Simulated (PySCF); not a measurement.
Below is a simulated gas-phase C 1s photoelectron spectrum of `N(B(C)C)(C)C` (BMe2(NMe2)).

Every computed line was given a Gaussian of 0.7 eV full width at half maximum and an area set by the number of equivalent atoms; the highest printed point is 100. Computed with delta-SCF UKS SCAN, pcX-2 on the ionised atom, pcseg-1 elsewhere, spin-free X2C (PySCF 2.14.0).

binding energy (eV), intensity and a bar:
```
    288.6          0 
    288.7          1 
    288.8          3 #
    288.9          7 ##
    289.0         14 ####
    289.1         26 ########
    289.2         43 #############
    289.3         63 ###################
    289.4         82 #########################
    289.5         96 #############################
    289.6        100 ##############################
    289.7         93 ############################
    289.8         77 #######################
    289.9         57 #################
    290.0         38 ###########
    290.1         22 #######
    290.2         12 ###
    290.3          6 ##
    290.4          3 #
    290.5          2 
    290.6          3 #
    290.7          7 ##
    290.8         14 ####
    290.9         25 #######
    291.0         42 ############
    291.1         61 ##################
    291.2         81 ########################
    291.3         95 #############################
    291.4        100 ##############################
    291.5         94 ############################
    291.6         79 ########################
    291.7         59 ##################
    291.8         39 ############
    291.9         23 #######
    292.0         13 ####
    292.1          6 ##
    292.2          3 #
    292.3          1 
    292.4          0
```

Problem. Count the maxima, the lines and the sites behind this envelope.

Solution. The curve has 2 maxima (at 289.6 and 291.4 eV). Under it lie 2 lines from 2 inequivalent carbon sites.

Problem. Decompose the envelope and assign each component. Bonds: B1–C2, B1–C6, B1–N10, N10–C11, N10–C12. Hydrogens: H3, H4, H5 on C2; H7, H8, H9 on C6; H13, H14, H15 on C11; H16, H17, H18 on C12.

Solution. 
```csv
position (eV),relative area,line,atoms,environment
289.59,2,C 1s,C2/C6,carbon bonded to B and 3 H
291.39,2,C 1s,C11/C12,carbon bonded to N and 3 H
```

Problem. What are the centre and the root-mean-square width of the whole band?

Solution. The area-weighted mean of the lines is 290.49 eV. Their own spread about it is 0.90 eV (rms) and each Gaussian has σ = 0.7/2.355 = 0.30 eV; the variances add, which gives 0.95 eV.

Problem. Above which line width would these two lines show one maximum?

Solution. Two equal Gaussians merge once their distance is under 2σ = FWHM/1.177. With 1.81 eV between them that is a full width over 2.13 eV.

The listed C 1s values span 1.80 eV, from C2/C6 (bonded to 3 H and B) to C11/C12 (bonded to N and 3 H).

The curve has no shake-up lines and no vibrational structure. Atoms equivalent by their bonding share one computed value, that of the first of them. Geometry: PBE0-D3(BJ)/def2-SVP; no solvent, vibrations or thermal averaging.

Hardware: Arm Neoverse V1, one thread (shared host). Cost: 45 s, 0.60 GiB resident at most.
